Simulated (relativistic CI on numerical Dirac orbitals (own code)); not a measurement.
Radial Dirac CI calculation of Po II.

Command:

```sh
python run_levels.py task.json out
```

Input:

```
atom Po  Z=84  charge=1  electrons=83
nucleus A=209  rms_radius_fm=5.5628
hamiltonian dirac-coulomb  breit=on  qed=on  c_scale=1
orbitals kli  potential=per-configuration
slater_scale 2
correlation none
mixing on
grid step=0.0125 r_max=129.7
scf mixing=0.4 start=green max_iterations=84 tolerance=2e-08 node_fill=0.05
configurations
  [Xe] 4f14 5d10 6s2 6p3
end
```

Output:

```
SCF 1: [Xe] 4f14 5d10 6s2 6p3
 iter      energy (Ha)   residual   last orbital (Ha)
    1    -22201.419389   2.71e+00     -0.96602
    2    -22228.315246   7.94e-01     -0.60447
    3    -22230.262041   2.99e-01     -0.55457
    4    -22230.513836   1.10e-01     -0.59233
    5    -22230.523075   2.26e-02     -0.58150
    6    -22230.521130   7.53e-03     -0.57694
    7    -22230.522446   6.54e-04     -0.57861
    8    -22230.522326   2.25e-04     -0.57845
    9    -22230.522349   7.30e-05     -0.57849
   10    -22230.522359   5.69e-07     -0.57851
   11    -22230.522359   8.46e-08     -0.57851
   12    -22230.522359   2.57e-09     -0.57851
orbital energies (Ha): 5s -6.6958  5p1/2 -5.0379  5p3/2 -4.0551  5d3/2 -1.7199  5d5/2 -1.5956  6s -1.0349  6p1/2 -0.6779  6p3/2 -0.5785
configuration averages (Ha): Dirac-Coulomb, Breit, QED
  6p3                         -22230.522359   26.978479   18.657125
levels: no., configuration, term, J, E (cm-1), weight
   1 6p3                    4S*  3/2              0.0  0.88
   2 6p3                    2D*  3/2          25756.8  0.77
   3 6p3                    2D*  5/2          33330.3  1.00
   4 6p3                    2P*  1/2          51978.0  1.00
   5 6p3                    2P*  3/2          65671.6  0.75
lowest total energy -22185.039314 Ha
end: converged
```

Against the reference input this run has: Slater scale 2. The reference run ends at -22184.996891 Ha with Breit and QED terms. The iteration limit was 84 against 150. This setting is bad on purpose; its numbers may not be properties of the ion.

With so few configurations and no correlation, terms lie too far apart (by 10 to 50 % or more near neutrality), their order can be wrong, and levels of other configurations are missing.
